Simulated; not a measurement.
## Which is lower?

The two ends of one reaction step of CH3BClF, singlet (PBE0-D4/def2-TZVP).

A:

```
7
angstrom
B -0.3961 -0.6156 -0.3801
Cl -0.0311 -0.8831 -2.0817
C 0.2803 0.5220 0.4321
H 1.3541 0.3231 0.5144
F -1.2661 -1.4422 0.1676
H -0.1327 0.6174 1.4369
H 0.1916 1.4785 -0.0891
```

B:

```
atom    x (Å)    y (Å)    z (Å)
  B1  -1.0298  -0.4519   0.5359
 Cl2   1.6811  -0.6278  -1.9616
  C3  -0.1317   0.5995   0.5913
  H4   0.9307  -0.2005  -0.9689
  F5  -1.8260  -1.4416   0.4414
  H6   0.7067   0.5862   1.2781
  H7  -0.3312   1.5362   0.0838
```

Basis: def2-TZVPP; cores frozen in the correlated methods. B3LYP uses VWN-RPA correlation.

(1) Which structure is lower at CCSD(T), and by how much? (Judge from chemistry; the value comes from the calculation.)

The T1 diagnostic stays at or below 0.012.

## Answers

(1) Computed: A, by 75.75 kcal/mol (electronic energy, against the other). By their contacts, A is CH₃BClF ([CH3][B]([F])[Cl]) and B is a complex of CH₂BF ([CH2][B][F]) + HCl.

All methods give the same order:

```json
{"method": "SPW92", "E(B) − E(A) (kcal/mol)": "75.10"}
{"method": "PBE-D4", "E(B) − E(A) (kcal/mol)": "71.97"}
{"method": "BLYP-D4", "E(B) − E(A) (kcal/mol)": "68.55"}
{"method": "r2SCAN-D4", "E(B) − E(A) (kcal/mol)": "75.26"}
{"method": "B97M-V", "E(B) − E(A) (kcal/mol)": "74.57"}
{"method": "PBE0-D4", "E(B) − E(A) (kcal/mol)": "75.88"}
{"method": "B3LYP-D4", "E(B) − E(A) (kcal/mol)": "72.26"}
{"method": "r2SCAN0-D4", "E(B) − E(A) (kcal/mol)": "77.68"}
{"method": "BHLYP-D4", "E(B) − E(A) (kcal/mol)": "76.74"}
{"method": "CAM-B3LYP-D4", "E(B) − E(A) (kcal/mol)": "74.85"}
{"method": "wB97X-V", "E(B) − E(A) (kcal/mol)": "77.41"}
{"method": "wB97M-V", "E(B) − E(A) (kcal/mol)": "75.14"}
{"method": "B2PLYP", "E(B) − E(A) (kcal/mol)": "74.11"}
{"method": "PBE-QIDH", "E(B) − E(A) (kcal/mol)": "78.74"}
{"method": "RPA on PBE", "E(B) − E(A) (kcal/mol)": "74.83"}
{"method": "HF", "E(B) − E(A) (kcal/mol)": "78.21"}
{"method": "MP2", "E(B) − E(A) (kcal/mol)": "76.68"}
{"method": "CCSD", "E(B) − E(A) (kcal/mol)": "76.35"}
{"method": "CCSD(T)", "E(B) − E(A) (kcal/mol)": "75.75"}
```

Labels in which every atom is bracketed show which atoms are joined, not bond orders.

For scale, one of the runs: CCSD(T)/def2-TZVPP, 177 basis functions, launched by `dft run in.yaml --threads 2 --pin off --events-out ev --progress --plain --max-ram 4352MiB`. The run took 47 s on 2 CPU threads of an Arm Neoverse V1 (shared host), with 1.7 GiB of host memory at its peak.
